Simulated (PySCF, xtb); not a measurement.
B(H)(Me)(vinyl) (C3H7B), SMILES C=CBC.

GFN2-xTB (xtb) at its own geometry gives an orbital gap of 3.66 eV and a dipole moment of 0.58 D.

Geometry: B3LYP-D3(BJ)/def2-SVP. This is a generated structure with no PubChem entry under its InChIKey; it may be hypothetical. Other conformers were not sampled.

What does PBE/def2-TZVP (PySCF) give? (Estimate from the structure and the level; the computed values follow.)

gap 4.41 eV (levels -7.16 and -2.75 eV), dipole 0.99 D.
